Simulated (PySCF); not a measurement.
A geometry optimisation, step by step.

C7H5BrF2.
SMILES with atom numbers: `[F:1][CH:2]([F:3])[c:4]1[cH:5][cH:6][cH:7][cH:8][c:9]1[Br:10]` (hydrogens: H11 on C2; H12 on C5; H13 on C6; H14 on C7; H15 on C8)

Computed by this run: PBE0-D3(BJ)/def2-SVP geometry optimisation, gas phase (PySCF 2.14.0); density fitting, grid level 1; the optimiser is geomeTRIC in internal coordinates, started from a GFN2-xTB structure. 5 of its 15 geometries are shown. The frame can shift and turn from step to step; on so coarse a grid that alone can change the energy by a few meV, and forces under 0.02 eV/Å are noise.

Step 0: E = -82781.0583 eV, largest atomic force 0.615 eV/Å
```
atom  x, y, z in Å  |  force x, y, z in eV/Å
F1      2.592   -1.333    0.366   -0.226   0.083   0.047
C2      2.173   -0.102   -0.028    0.431  -0.264  -0.222
F3      2.628    0.052   -1.298   -0.204   0.067   0.055
C4      0.671   -0.019    0.005    0.612   0.026   0.051
C5     -0.050   -0.949   -0.738   -0.051   0.101   0.078
C6     -1.432   -0.923   -0.755    0.096  -0.055  -0.041
C7     -2.112    0.038   -0.026    0.071   0.023   0.020
C8     -1.411    0.970    0.719   -0.044   0.068   0.051
C9     -0.026    0.938    0.733    0.324   0.322   0.261
Br10    0.881    2.246    1.780   -0.118  -0.126  -0.107
H11     2.682    0.641    0.602   -0.150   0.086   0.069
H12     0.495   -1.691   -1.302    0.230  -0.327  -0.243
H13    -1.974   -1.651   -1.337   -0.260  -0.332  -0.264
H14    -3.190    0.068   -0.034   -0.491   0.014   0.003
H15    -1.932    1.722    1.290   -0.222   0.314   0.243
```

Step 4: E = -82781.0956 eV, largest atomic force 0.048 eV/Å
```
atom  x, y, z in Å  |  force x, y, z in eV/Å
F1      2.614   -1.339   -0.057    0.011   0.025  -0.012
C2      2.181   -0.060   -0.157    0.009  -0.004  -0.011
F3      2.552    0.387   -1.379    0.004   0.004   0.013
C4      0.684   -0.018   -0.028    0.000  -0.007   0.005
C5     -0.061   -0.975   -0.726   -0.035   0.007   0.031
C6     -1.449   -0.980   -0.673   -0.017  -0.017  -0.011
C7     -2.117   -0.019    0.086    0.048  -0.001  -0.001
C8     -1.394    0.943    0.784   -0.016   0.013   0.008
C9      0.000    0.943    0.722   -0.010   0.004  -0.015
Br10    0.923    2.287    1.684    0.004  -0.012  -0.010
H11     2.690    0.547    0.607    0.011  -0.015   0.006
H12     0.476   -1.729   -1.305   -0.002  -0.003   0.000
H13    -2.013   -1.738   -1.221   -0.005  -0.004  -0.006
H14    -3.208   -0.016    0.138   -0.001   0.003  -0.002
H15    -1.906    1.701    1.380   -0.002   0.006   0.004
```

Step 7: E = -82781.1039 eV, largest atomic force 0.165 eV/Å
```
atom  x, y, z in Å  |  force x, y, z in eV/Å
F1      2.595   -1.379   -0.341   -0.029   0.006  -0.013
C2      2.178   -0.099   -0.194   -0.008  -0.141   0.085
F3      2.544    0.568   -1.309    0.013   0.080  -0.046
C4      0.682   -0.056   -0.030    0.024  -0.020   0.007
C5     -0.099   -1.018   -0.678    0.032   0.028   0.000
C6     -1.486   -0.977   -0.613   -0.059  -0.074  -0.050
C7     -2.120    0.027    0.116    0.091  -0.003   0.000
C8     -1.359    0.985    0.779   -0.049   0.097   0.071
C9      0.033    0.944    0.702   -0.017  -0.009  -0.083
Br10    1.014    2.294    1.596   -0.015  -0.012   0.000
H11     2.709    0.338    0.667   -0.006   0.036  -0.003
H12     0.410   -1.808   -1.236   -0.013   0.022   0.006
H13    -2.078   -1.732   -1.137    0.005  -0.010   0.012
H14    -3.211    0.070    0.173    0.027  -0.006   0.007
H15    -1.841    1.775    1.357    0.005   0.006   0.005
```

Step 10: E = -82781.1131 eV, largest atomic force 0.133 eV/Å
```
atom  x, y, z in Å  |  force x, y, z in eV/Å
F1      2.553   -1.394   -0.542   -0.019   0.046  -0.005
C2      2.173   -0.137   -0.214    0.023  -0.119   0.056
F3      2.569    0.675   -1.218    0.011   0.076  -0.034
C4      0.677   -0.070   -0.046    0.041   0.013  -0.045
C5     -0.125   -1.033   -0.664   -0.024   0.026   0.053
C6     -1.512   -0.974   -0.571   -0.033  -0.034  -0.021
C7     -2.118    0.056    0.147    0.096  -0.007  -0.013
C8     -1.332    1.022    0.770   -0.032   0.060   0.051
C9      0.057    0.960    0.668   -0.017  -0.043  -0.017
Br10    1.078    2.304    1.525   -0.022  -0.038  -0.031
H11     2.711    0.159    0.701   -0.014   0.015   0.008
H12     0.363   -1.842   -1.211   -0.007   0.006  -0.007
H13    -2.122   -1.735   -1.061   -0.005  -0.012  -0.002
H14    -3.205    0.111    0.228    0.005  -0.004   0.004
H15    -1.793    1.831    1.339   -0.005   0.013   0.003
```

Step 14: E = -82781.1179 eV, largest atomic force under 0.02 eV/Å
```
atom  x, y, z in Å  |  force x, y, z in eV/Å
F1      2.532   -1.390   -0.650    0.001   0.002   0.005
C2      2.171   -0.163   -0.217   -0.001  -0.009  -0.002
F3      2.600    0.733   -1.133    0.002   0.003   0.005
C4      0.675   -0.079   -0.063   -0.002   0.001   0.002
C5     -0.143   -1.042   -0.658    0.001  -0.003  -0.002
C6     -1.529   -0.970   -0.550    0.003   0.004   0.001
C7     -2.114    0.075    0.161   -0.001   0.000  -0.002
C8     -1.317    1.046    0.762   -0.001   0.002  -0.001
C9      0.069    0.965    0.645   -0.002  -0.001  -0.001
Br10    1.116    2.304    1.473   -0.001  -0.001  -0.002
H11     2.696    0.040    0.732    0.001  -0.001   0.001
H12     0.331   -1.860   -1.203    0.001  -0.001   0.000
H13    -2.152   -1.733   -1.022    0.001   0.001  -0.002
H14    -3.200    0.140    0.254   -0.001   0.002  -0.002
H15    -1.763    1.868    1.323   -0.001   0.001  -0.002
```

Task: Summarise the path.

Result: The energy falls by 5.75 kJ/mol from step 0 to step 14; nine tenths of that is first reached at step 10. It rises by more than 0.2 meV at step 8. The largest force goes from 0.615 to under 0.02 eV/Å. Among the bonds C9–Br10 changes most (a near tie, within 0.001 Å, with another), from 1.905 to 1.891 Å; the atoms move by 0.362 Å rms after alignment.

The cost below is that of the whole optimisation. Hardware: an Arm Neoverse N1 with one thread, on a shared host. Cost: 8.7 min wall.
